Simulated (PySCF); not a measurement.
Ru(AsH3)2(CO)3, C3H6As2O3Ru (singlet state).
Bonds: Ru1–As2, Ru1–As6, Ru1–C10, Ru1–C12, Ru1–C14, C10–O11, C12–O13, C14–O15. Hydrogens: H3, H4, H5 on As2; H7, H8, H9 on As6.

Method: PySCF 2.14.0, PBE0-D3(BJ)/def2-SVP geometry optimisation, gas phase, def2 core potentials past Kr.

(1) Give the optimised bond lengths and angles.

## Answers

(1) 
```json
{"bond": "Ru1–As2, Ru1–As6", "length (bohr)": "4.547"}
{"bond": "Ru1–C10, Ru1–C12, Ru1–C14", "length (bohr)": "3.616"}
{"bond": "As2–H3 and 5 like bonds", "length (bohr)": "2.857"}
{"bond": "C10–O11, C12–O13, C14–O15", "length (bohr)": "2.179"}
```

Bonds in one row agree within 0.02 bohr and their mean is given. A selection of angles:
```json
{"angle": "As2–Ru1–As6", "degrees": "179.7"}
{"angle": "As2–Ru1–C10", "degrees": "89.8"}
{"angle": "C10–Ru1–C12", "degrees": "119.8"}
{"angle": "Ru1–C10–O11", "degrees": "179.9"}
```

As2 (arsenic bonded to Ru and 3 H) is distorted tetrahedral (angles from 98.0° to 119.5°). All 3 C–Ru bonds measure 1.913 to 1.914 Å. All 3 C–O bonds measure 1.153 Å. Ru1 (ruthenium bonded to 2 As and 3 C) is trigonal bipyramidal (τ5 = (β − α)/60° = 0.99 from the two widest angles, 179.7° and 120.5° (0 for a square pyramid, 1 for a trigonal bipyramid)).

Stationary, but not proved a minimum.

The run took 4.9 min on Arm Neoverse V1, one thread (shared host), and the process peaked at 1.3 GiB of memory. These figures are those of the optimisation.
